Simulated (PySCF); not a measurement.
# Radial density of Lr⁶⁴⁺ (lawrencium, charge +64)

r2SCANh, [Kr] 4d3, high-spin 4F determinant. Computed with PySCF 2.14 in an even-tempered Gaussian basis (18 s from 10 bohr⁻², ratio 2.5; 14 p from 14 bohr⁻², ratio 2.5; 8 d from 14 bohr⁻², ratio 2.5; 4 f from 57 bohr⁻², ratio 2.7; 3 g from 86 bohr⁻², ratio 2.7), with the spin-free X2C one-electron Hamiltonian (Gaussian nucleus).

```tsv
r (bohr)	4πr²ρ (e/bohr)	4πr²(ρα − ρβ)
0.0108	142.3	0.0092
0.0181	144.3	0.1150
0.0304	204.5	0.9474
0.0512	169.9	4.3227
0.0861	180.2	5.9687
0.145	120.6	0.1558
0.244	66.55	15.0974
0.410	11.91	3.3797
0.690	0.02377	0.0100
```

Densities and radii are taken from the X2C orbitals without a picture-change correction, which distorts them close to the nucleus.

Spin-orbit coupling is strong in this species (close to jj coupling), so the high-spin LS determinant is a model state, not a physical level.
